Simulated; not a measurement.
The holmium ion Ho3+, 64 electrons, occupied as [Kr] 4d10 4f10 5s2 5p5 5d1 (not the ground configuration). All-electron calculation, Dirac Kohn-Sham, BP86, spin-unpolarised, spherical densities, finite nucleus; open shells fill j = l - 1/2 first; Fermi nuclear charge, rms radius 5.2022 fm. Program: a radial shooting solver on a logarithmic mesh with Libxc functionals.

Radial electron density D(r) = 4 pi r^2 rho(r):

```
   r/bohr * D(r) (the largest magnitude, 119, reaches the edge; | marks zero)
 0.001572 |    *
  0.00183 |     *
  0.00213 |       *
  0.00248 |        *
 0.002864 |          *
 0.003334 |             *
 0.003882 |                *
 0.004483 |                   *
 0.005219 |                       *
 0.006075 |                           *
 0.007016 |                              *
 0.008168 |                                  *
 0.009509 |                                     *
  0.01107 |                                        *
  0.01278 |                                         *
  0.01488 |                                          *
  0.01733 |                                         *
  0.02001 |                                       *
   0.0233 |                                      *
  0.02712 |                                     *
  0.03132 |                                     *
  0.03646 |                                        *
  0.04245 |                                            *
  0.04941 |                                                 *
  0.05707 |                                                     *
  0.06644 |                                                      *
  0.07734 |                                                   *
  0.08932 |                                              *
    0.104 |                                          *
   0.1211 |                                         *
   0.1398 |                                            *
   0.1628 |                                               *
   0.1895 |                                                *
   0.2206 |                                          *
   0.2547 |                                 *
   0.2966 |                        *
   0.3452 |                     *
   0.3987 |                       *
   0.4642 |                         *
   0.5404 |                        *
   0.6241 |                    *
   0.7265 |              *
   0.8458 |         *
   0.9846 |       *
    1.137 |     *
    1.324 |    *
    1.541 |  *
     1.78 | *
    2.072 |*
    2.412 |*
    2.786 *
    3.243 *
    3.775 *
    4.395 *
    5.076 *
    5.909 *
```

D(r) has 4 maxima, at r = 0.0144, 0.0638, 0.178, 0.483 bohr, and minima at 0.0278, 0.116, 0.345 bohr, inside which lie 2.02, 11.15, 29.53 electrons.

Run time: the run behind this took 0.19 s of wall time on one thread (processor not recorded).
